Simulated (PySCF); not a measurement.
Al(F)2(OH)(HOMe) (CH₅AlF₂O₂), SMILES CO.[OH][Al]([F])[F] (of its parts, which are bonded in the computed structure), neutral, multiplicity 1. Atoms are numbered in the order given.

```xyz
11

Al     0.1790     0.5894    -0.1748
F      1.7737     1.0965    -0.0273
F     -0.8449     1.0247     1.0919
O     -0.5052     0.3701    -1.7583
H     -0.3081     0.9216    -2.5284
C     -0.6825    -1.9854     1.0434
O      0.0821    -1.3524    -0.0050
H     -1.7256    -1.6133     1.0604
H     -0.1935    -1.7207     1.9972
H     -0.6557    -3.0835     0.9053
H     -0.3230    -1.4870    -0.8979
```
Charge 0, spin multiplicity 1.

Geometry optimised at PBE-D3(BJ)/def2-SVP. The structure was generated by enumeration; whether it is a known compound was not checked. Other conformers were not sampled.

Calculation: PBE-D3(BJ)/def2-SVP (PySCF 2.14.0).

Frequencies are harmonic and unscaled.

Computed harmonic wavenumbers and intensities:
| mode | ν (cm⁻¹) | IR (km/mol) | moving atoms (share of kinetic energy) |
|---|---|---|---|
| 1 | 66 | 1.8 | H 59 %, C 17 %, F 14 %, O 9 % |
| 2 | 88 | 3.5 | H 55 %, O 17 %, F 13 %, C 11 % |
| 3 | 122 | 0.7 | F 50 %, C 25 %, H 16 % |
| 4 | 165 | 45.9 | H 45 %, O 24 %, F 18 %, C 13 % |
| 5 | 181 | 29.0 | O 46 %, F 31 %, H 21 % |
| 6 | 238 | 36.9 | O 35 %, H 31 %, F 22 %, Al 11 % |
| 7 | 259 | 35.4 | F 48 %, H 28 %, O 12 %, Al 10 % |
| 8 | 266 | 46.9 | O 38 %, F 28 %, H 13 %, C 11 %, Al 10 % |
| 9 | 311 | 36.5 | O 33 %, Al 28 %, F 22 %, H 12 % |
| 10 | 457 | 89.5 | O 44 %, Al 41 % |
| 11 | 601 | 100.4 | H 59 %, O 26 %, F 14 % |
| 12 | 673 | 62.0 | F 44 %, O 26 %, H 20 %, Al 9 % |
| 13 | 722 | 208.6 | H 81 %, O 16 % |
| 14 | 879 | 100.9 | Al 49 %, O 21 %, F 21 %, H 10 % |
| 15 | 897 | 146.3 | Al 52 %, F 43 % |
| 16 | 1023 | 46.6 | C 46 %, O 39 %, H 15 % |
| 17 | 1080 | 113.8 | H 81 %, C 9 %, O 9 % |
| 18 | 1139 | 1.3 | H 76 %, C 18 % |
| 19 | 1294 | 94.5 | H 76 %, C 13 %, O 10 % |
| 20 | 1413 | 4.9 | H 94 % |
| 21 | 1421 | 10.7 | H 94 % |
| 22 | 1427 | 10.6 | H 95 % |
| 23 | 2989 | 23.7 | H 97 % |
| 24 | 3091 | 9.6 | H 90 %, C 10 % |
| 25 | 3122 | 2.6 | H 90 %, C 10 % |
| 26 | 3500 | 193.2 | H 94 % |
| 27 | 3843 | 68.2 | H 94 % |
